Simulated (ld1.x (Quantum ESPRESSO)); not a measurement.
## How hard is this iodine (I) TM potential?

```json
{"Element": "I", "Generator": "ld1.x (Quantum ESPRESSO) 7.5", "Type": "norm-conserving Troullier–Martins (Kleinman–Bylander form)", "Functional": "LDA (PZ)", "Relativity": "fully relativistic", "Frozen core": "[Kr]", "Valence charge": "17", "Reference configuration": "4d10 5s2 5p5", "Partial waves": "5s (bound): rc 1.55 bohr; 4d (bound): rc 0.80 bohr; 5p (bound): rc 2.20 bohr", "Local potential": "the p channel", "Core correction": "none"}
```

Open shells are filled in proportion to 2j + 1 (rel_dist='average').

The pseudo-atom Hamiltonian at the reference potential is diagonalised in spherical Bessel functions j_l(qr) that vanish at 20 bohr, with q² up to the cutoff. All-electron valence levels (Ry): 5s -1.2960, 4d3/2 -3.7704, 4d5/2 -3.6437, 5p1/2 -0.5849, 5p3/2 -0.5091.

Task: How do the lowest levels (Ry) of each channel move with the cutoff, and are there ghosts?

Result:

```tsv
cutoff (Ry)	s #1	s #2	d3/2 #1	d3/2 #2	d5/2 #1	p1/2 #1	p1/2 #2	p3/2 #1	p3/2 #2	f #1	Σ f·Δε (mRy)
8	-1.2283	-0.0346	0.0363	0.0909	0.0351	-0.5104	0.0305	-0.5104	0.0305	0.1160	37547.5
18	-1.2707	-0.0378	-0.0992	0.0741	-0.1153	-0.5317	0.0297	-0.5317	0.0297	0.1160	35911.5
35	-1.2922	-0.0387	-1.6576	0.0658	-1.6755	-0.5327	0.0297	-0.5327	0.0297	0.1160	20268.9
55	-1.2941	-0.0388	-3.2111	0.0643	-3.1362	-0.5328	0.0297	-0.5328	0.0297	0.1160	5286.3
90	-1.2956	-0.0388	-3.7066	0.0640	-3.5839	-0.5328	0.0297	-0.5328	0.0297	0.1160	614.8
140	-1.2959	-0.0388	-3.7620	0.0639	-3.6349	-0.5328	0.0297	-0.5328	0.0297	0.1160	86.7
230	-1.2960	-0.0388	-3.7695	0.0639	-3.6436	-0.5328	0.0297	-0.5328	0.0297	0.1160	4.6
400	-1.2960	-0.0388	-3.7699	0.0639	-3.6441	-0.5328	0.0297	-0.5328	0.0297	0.1160	0.0
```

Result: no extra level below or beside the all-electron valence levels (s, d3/2, d5/2, p1/2, p3/2, f tested); 10 mRy is reached at 230 Ry and 1 mRy at over 300 Ry.

The potential misses its own reference levels by up to 0.7 eV.

Timing: the calculation behind this took 1.5 s on one thread (processor not recorded).
